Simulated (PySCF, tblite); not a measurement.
Isomers of [C4H3F3S]- (charge -1 and doublet state), one GFN2-xTB conformer each. Single-point energies are computed at B3LYP/pcH-1 (PySCF, gas phase, no added dispersion term), electronic only. GFN2-xTB treats the open shell by occupation alone, and not every SCF solution was tested for stability.

| SMILES | GFN2-xTB relative energy (kJ/mol) |
| --- | --- |
| C[C]([S-])C(F)=C(F)F | 0.0 |
| FC(F)=C(F)C[CH][S-] | 90.3 |

Conformers: `[CH3:1][C:2]([S-:3])[C:4]([F:5])=[C:6]([F:7])[F:8]` (charge -1 and doublet state) with C1–C2–C4–F5 3°; `[F:1][C:2]([F:3])=[C:4]([F:5])[CH2:6][CH:7][S-:8]` (charge -1 and doublet state) with C2–C4–C6–C7 -97°, C4–C6–C7–S8 97°.

Problem. What does B3LYP/pcH-1 give for the same structures?

Solution. 
```json
{"SMILES": "C[C]([S-])C(F)=C(F)F", "B3LYP/pcH-1 E (Eh)": "-851.95791", "B3LYP/pcH-1 (kJ/mol)": "0.0", "GFN2-xTB (kJ/mol)": "0.0", "point group": "near Cs"}
{"SMILES": "FC(F)=C(F)C[CH][S-]", "B3LYP/pcH-1 E (Eh)": "-851.92833", "B3LYP/pcH-1 (kJ/mol)": "77.7", "GFN2-xTB (kJ/mol)": "90.3", "point group": "C1"}
```

Both levels put the same isomer lowest. 

Problem. What happens when harmonic zero-point energies from GFN2-xTB frequencies are added?

Solution. 
```json
{"SMILES": "C[C]([S-])C(F)=C(F)F", "ZPE (kJ/mol)": "156.5", "electronic (kJ/mol)": "0.0", "with ZPE (kJ/mol)": "0.0"}
{"SMILES": "FC(F)=C(F)C[CH][S-]", "ZPE (kJ/mol)": "154.8", "electronic (kJ/mol)": "77.7", "with ZPE (kJ/mol)": "75.9"}
```

The zero-point energies span 1.7 kJ/mol. The order is unchanged.

Wall times with 11 atoms in the input: PySCF (2 runs), 65 to 73 s each. They ran on one thread of Arm Neoverse V2. The hosts were shared with other jobs.
